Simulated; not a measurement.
Results of a calculation; reference values are marked as such.
Polarisability of the rutherfordium ion Rf+, [Rn] 5f14 6d1 7s2, at imaginary frequency. Code: a radial shooting solver on a logarithmic mesh with Libxc functionals. Model: scalar-relativistic Kohn-Sham, LB94 model potential, spin-polarised, spherical densities, finite nucleus; open shells are filled with parallel spins first (spin-orbit coupling, left out, can overturn this in heavy ions); Fermi nuclear charge, rms radius 5.95 fm (estimated from 0.836 A^(1/3) + 0.57 fm). Response by self-consistent Sternheimer equations with the Hartree and adiabatic LDA kernel, the relativistic mass of each level held fixed and spin-orbit coupling left out.

w (hartree)  alpha1(iw) (bohr^3)
0.00266                    36.58
0.0143                     36.50
0.0360                     36.04
0.0697                     34.67
0.118                      31.73
0.186                      26.96
0.280                      20.99
0.413                      15.13
0.605                      10.35
0.892                      6.877
1.35                       4.418
2.12                       2.650
3.59                       1.387
6.94                      0.5524
17.5                      0.1253

Static values: alpha1 = 36.58 bohr^3 (5.421 angstrom^3; uncoupled 64.83). C6 = 364.4, triple-dipole C9 = 9079 atomic units. One-pole (London) frequency 4 C6 / (3 alpha1^2) = 0.363 hartree, against 0.543 for minus the highest occupied eigenvalue.

The calculation behind this took 4.4 s of wall time on one thread (processor not recorded).
